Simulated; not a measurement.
Db2+, 103 electrons, occupied as [Rn] 5f14 6d2 7s1.

Method: scalar-relativistic Kohn-Sham, r2SCAN, spin-polarised, spherical densities, finite nucleus; open shells are filled with parallel spins first (spin-orbit coupling, left out, can overturn this in heavy ions); meta-GGA in the generalised Kohn-Sham scheme; Fermi nuclear charge, rms radius 5.96 fm (estimated from 0.836 A^(1/3) + 0.57 fm); computed with a radial shooting solver on a logarithmic mesh with Libxc functionals.

Energy parts (eV):
| part | energy |
|---|---|
| total | -1073552.30 |
| kinetic | 1351343.91 |
| electron-nucleus | -2797240.97 |
| Hartree | 388747.68 |
| exchange-correlation | -16402.92 |

Orbitals (lengths in bohr, moments of r in powers of bohr):
| orbital | occ. | eigenvalue (eV) | <r^4> | <1/r> | <r^2> | <r> |
|---|---|---|---|---|---|---|
| 1s up | 1 | -161812.7 | 9.321e-08 | 159.7 | 0.0001756 | 0.01105 |
| 1s down | 1 | -161812.7 | 9.321e-08 | 159.7 | 0.0001756 | 0.01105 |
| 2s up | 1 | -31991.18 | 0.00001185 | 37.75 | 0.002574 | 0.04633 |
| 2s down | 1 | -31991.11 | 0.00001185 | 37.75 | 0.002574 | 0.04633 |
| 2p up | 3 | -25073.31 | 0.00001277 | 28.73 | 0.002515 | 0.04520 |
| 2p down | 3 | -25073.25 | 0.00001277 | 28.73 | 0.002515 | 0.04520 |
| 3s up | 1 | -8439.630 | 0.0004174 | 13.68 | 0.01659 | 0.1202 |
| 3s down | 1 | -8439.627 | 0.0004174 | 13.68 | 0.01659 | 0.1202 |
| 3p up | 3 | -6569.000 | 0.0005657 | 11.21 | 0.01900 | 0.1278 |
| 3p down | 3 | -6568.996 | 0.0005657 | 11.21 | 0.01900 | 0.1278 |
| 3d up | 5 | -5268.842 | 0.0004489 | 10.19 | 0.01608 | 0.1173 |
| 3d down | 5 | -5268.808 | 0.0004489 | 10.19 | 0.01608 | 0.1173 |
| 4s up | 1 | -2336.357 | 0.007924 | 5.989 | 0.07460 | 0.2571 |
| 4s down | 1 | -2336.306 | 0.007924 | 5.989 | 0.07460 | 0.2571 |
| 4p up | 3 | -1727.749 | 0.01199 | 5.047 | 0.09102 | 0.2832 |
| 4p down | 3 | -1727.706 | 0.01199 | 5.047 | 0.09102 | 0.2832 |
| 4d up | 5 | -1229.830 | 0.01467 | 4.535 | 0.09830 | 0.2925 |
| 4d down | 5 | -1229.775 | 0.01467 | 4.535 | 0.09830 | 0.2925 |
| 4f up | 7 | -743.6934 | 0.01417 | 4.185 | 0.09110 | 0.2806 |
| 4f down | 7 | -743.6429 | 0.01417 | 4.185 | 0.09109 | 0.2806 |
| 5s up | 1 | -574.3180 | 0.1243 | 2.786 | 0.2990 | 0.5173 |
| 5s down | 1 | -574.1892 | 0.1244 | 2.786 | 0.2991 | 0.5173 |
| 5p up | 3 | -377.5411 | 0.2164 | 2.337 | 0.3910 | 0.5904 |
| 5p down | 3 | -377.4436 | 0.2165 | 2.337 | 0.3911 | 0.5905 |
| 5d up | 5 | -202.2984 | 0.3988 | 1.979 | 0.5171 | 0.6751 |
| 5d down | 5 | -202.2104 | 0.3981 | 1.979 | 0.5169 | 0.6751 |
| 6s up | 1 | -103.1290 | 2.781 | 1.203 | 1.392 | 1.116 |
| 6s down | 1 | -102.6652 | 2.700 | 1.209 | 1.376 | 1.110 |
| 6p up | 3 | -55.8620 | 7.572 | 0.9175 | 2.248 | 1.414 |
| 6p down | 3 | -54.5703 | 6.938 | 0.9330 | 2.168 | 1.390 |
| 5f up | 7 | -41.6197 | 1.798 | 1.465 | 0.9656 | 0.8989 |
| 5f down | 7 | -41.2973 | 1.677 | 1.474 | 0.9447 | 0.8912 |
| 7s up | 1 | -21.7926 | 97.23 | 0.4640 | 8.250 | 2.723 |
| 6d up | 2 | -19.5890 | 46.52 | 0.5878 | 5.315 | 2.151 |
| 7s down | 0 | -17.9786 | 114.0 | 0.4528 | 8.782 | 2.799 |
| 6d down | 0 | -16.7129 | 46.24 | 0.6044 | 5.189 | 2.116 |
| 7p up | 0 | -12.8814 | 292.7 | 0.3548 | 14.18 | 3.559 |

The highest occupied level is 6d up at -19.589 eV. Summed over all electrons, <r^2> = 59.67 bohr^2, which gives a Langevin (diamagnetic) susceptibility term of -47.3 x 10^-6 cm^3/mol. The electron density at the nucleus is 2.136e+07 e/bohr^3 (large components only). Spin moment in Bohr magnetons: 3. The density falls to 0.001 e/bohr^3 at r = 4.08 bohr. For comparison, the ionisation energy in NIST's Atomic Spectra Database is 23 eV (theoretical). In exact Kohn-Sham theory the highest level is minus the ionisation energy, but local and semilocal functionals leave it too shallow, through self-interaction and a potential that decays too fast; potentials with the right tail come closer. The spin density at the nucleus is 820.9 e/bohr^3 (1s 3.9, 2s -3.0, 3s 3.1, 4s 4.0, 5s 3.1, 6s -68.9, 7s 878.7).

The run behind this took 0.35 s (wall time) on one thread of Arm Neoverse V2. The host was shared with other jobs, which can slow a run.
